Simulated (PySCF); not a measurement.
## Np⁸¹⁺: ionisation energy

Np⁸¹⁺ [Ne] 3s2 (1S) → Np⁸²⁺ [Ne] 3s1 (2S), as a difference of total energies. Computed with PySCF 2.14 in an uncontracted even-tempered set (16 s from 30 bohr⁻², ratio 2.5; 12 p from 39 bohr⁻², ratio 2.5; 4 d from 140 bohr⁻², ratio 2.7; 4 f from 210 bohr⁻², ratio 2.7), with the spin-free X2C one-electron Hamiltonian (Gaussian nucleus). Correlated levels: outer shells: 1s2 frozen; virtual orbitals above 40 to 60 times the deepest correlated orbital energy dropped. The calculations carry no spin-orbit coupling.

| method | ionisation energy (eV) |
| --- | --- |
| UHF | 12333.6 |
| MP2 (outer shells) | 12336.7 |
| SCS-MP2 (outer shells) | 12337.0 |
| CCSD (outer shells) | 12336.8 |
| CCSD(T) (outer shells) | 12336.8 |

Problem. How much does correlation contribute at CCSD(T) (outer shells)?

Solution. 12336.8 − (12333.6) = 3.2 eV, measured against UHF.

Breit and QED terms and the two-electron picture change are absent.

For comparison: 12320 ± 160 eV (theoretical estimate listed by NIST; NIST Atomic Spectra Database, ionization energies).
